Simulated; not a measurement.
Dispersion coefficients C6 (hartree bohr^6) between ground-configuration atoms and ions, from the Casimir-Polder integral (3/pi) of alpha_A(iw) alpha_B(iw). All-electron calculation, scalar-relativistic Kohn-Sham, LDA (Slater exchange, Perdew-Wang correlation), spin-polarised, spherical densities, finite nucleus; open shells are filled with parallel spins first (spin-orbit coupling, left out, can overturn this in heavy ions); Fermi nuclear charge, rms radius of each element as measured or else 0.836 A^(1/3) + 0.57 fm. Program: a radial shooting solver on a logarithmic mesh with Libxc functionals. Response by self-consistent Sternheimer equations with the Hartree and adiabatic LDA kernel, the relativistic mass of each level held fixed and spin-orbit coupling left out. For heavy and open-shell atoms this level of theory can miss by tens of per cent.

C6,Ne+,Rf+,Sc,At,S,C,Cu,No+,Ag3+
Ne+,2.476,,,,,,,,
Rf+,27.62,459.1,,,,,,,
Sc,34.56,739.7,1398,,,,,,
At,29.91,483.7,755.0,513.6,,,,,
S,15.79,257.1,398.3,274.1,146.7,,,,
C,9.501,156.6,245.2,166.6,89.07,54.13,,,
Cu,18.16,333.9,575.4,347.4,184.2,112.7,249.7,,
No+,23.74,394.8,649.7,413.4,219.0,133.6,289.4,341.7,
Ag3+,6.840,78.54,100.1,85.03,44.99,27.09,52.01,67.39,18.94

Static polarisabilities (bohr^3): Ne+ ([He] 2s2 2p5) 1.408, Rf+ ([Rn] 5f14 6d1 7s2) 43.95, Sc ([Ar] 3d1 4s2) 114.7, At ([Hg] 6p5) 41.44, S ([Ne] 3s2 3p4) 21.26, C ([He] 2s2 2p2) 13.38, Cu ([Ar] 3d10 4s1) 39.11, No+ ([Rn] 5f14 7s1) 41.62, Ag3+ ([Kr] 4d8) 4.164. The combination rule 2 Ca Cb / ((alpha_b/alpha_a) Ca + (alpha_a/alpha_b) Cb) gives 24.71 for Rf+-Ne+, against 27.62 from the integral.

Run times: 9 timed runs behind this needed 0.26 to 3.7 s of wall time each (median 1.2 s), on one thread (processor not recorded).
